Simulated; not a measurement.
# A rate constant, worked out

An elementary step of AlH$_{5}$O$_{3}$, closed shell (AlH₃O₂ ([OH][AlH][OH]) + H₂O → AlH₃O₃ ([OH][Al]([OH])[OH]) + H₂; Al–H, H–O broken or loosened, Al–O, H–H formed or tightened). The start structure is the complex of the reactants, bound by 0.88 eV, and the electronic barrier above it is 0.819 eV by CCSD(T) at an estimated basis limit (MP2 extrapolated from triple and quadruple zeta, plus CCSD(T) − MP2 in triple zeta). Basis: def2-TZVPP and def2-QZVPP; cores frozen in the correlated methods. Extrapolation: Hartree–Fock as exp(−7.88 √X), correlation as X^−2.97. Harmonic wavenumbers at PBE0-D4/def2-TZVP, in cm⁻¹:

Start: 154, 184, 206, 236, 283, 313, 394, 517, 603, 612, 658, 711, 716, 788, 869, 1601, 1919, 3704, 3879, 3968, 3989.

Saddle: 1182i, 145, 191, 216, 234, 317, 380, 565, 573, 611, 665, 743, 815, 923, 1057, 1407, 1699, 1956, 3860, 3985, 3988.

(1) Work out the transition-state-theory rate constant at 600 K from these numbers alone (harmonic vibrations; rotation, path degeneracy and anharmonicity left out), and the Wigner tunnelling factor. Use 1 cm⁻¹ = 1.2398 × 10⁻⁴ eV and k_B = 8.617 × 10⁻⁵ eV/K.

The T1 diagnostic stays at or below 0.013.

## Answers

(1) Zero-point energies, half the sums: start 26304/2 cm⁻¹ = 1.6306 eV; saddle, real modes only, 24330/2 cm⁻¹ = 1.5083 eV.
Barrier with zero-point energy: 0.819 + 1.5083 − 1.6306 = 0.6967 eV.
k_BT = 0.05170 eV, so the barrier is 13.47 k_BT.
Vibrational partition functions from the zero-point level, ln q = −Σ ln(1 − exp(−hν/k_BT)): start 7.657, saddle 6.799.
k = (k_BT/h) exp(ln q‡ − ln q) exp(−E0/k_BT), with log₁₀(k_BT/h in s⁻¹) = 13.10: log₁₀ k = 13.10 + (-0.858 − 13.47)/2.3026 = 6.88, so k ≈ 8 × 10^(6) s⁻¹.
Wigner factor: 1 + (hν‡/k_BT)²/24 = 1 + (2.83)²/24 = 1.33. A change of 1 kcal/mol (0.043 eV) in the barrier would change k by a factor of 2.3 at this temperature.

The step is the kind of ligand exchange by which a precursor binds to a hydroxyl group, or is hydrolysed, in atomic layer deposition of oxides.

Labels in which every atom is bracketed show which atoms are joined, not bond orders.

For scale, one of the runs: CCSD(T)/def2-TZVPP, 205 basis functions, launched by `dft run in.yaml --threads 4 --pin off --events-out ev --progress --plain --max-ram 9574MiB`. Time: 50 s of wall clock on 4 CPU threads of an Arm Neoverse V2; the host was shared. Peak host memory: 2.7 GiB.
